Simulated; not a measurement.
Values are calculated unless marked as measured or tabulated.
Species: Yb II. Configuration: [Kr] 4d10 4f14 5s1.75 5p6 6s1 5f0.25 (fractional occupations, a model configuration). Code: a radial shooting solver on a logarithmic mesh with Libxc functionals. Model: Dirac Kohn-Sham, revPBE, spin-unpolarised, spherical densities, finite nucleus; open shells are shared between the two j in proportion to 2j + 1; Fermi nuclear charge, rms radius 5.3108 fm.

Normalised radial functions P(r) = r R(r) (large component), r in bohr:

```
   r/bohr * 5d3/2 (the largest magnitude, 0.648, reaches the edge; | marks zero)
  0.00402                             *
 0.006707                             *
  0.01119                             *
  0.01882                             *
  0.03141                             |*
  0.05284                             |  *
  0.08816                             |     *
   0.1471                             |     *
   0.2474                           * |
   0.4129                  *          |
    0.689                             *
    1.159                             |                   *
    1.934                             |                          *
    3.252                             |                  *
    5.427                             |      *
    9.056                             |*
    15.23                             *
    25.42                             *
```

5d3/2 (empty): eigenvalue -8.282 eV, 2 radial nodes at r = 0.226, 0.693 bohr, <r> = 2.54 bohr, 90 % of the charge inside 4.10 bohr.

Time and hardware: the run behind this needed 0.24 s of wall time on one thread (processor not recorded).
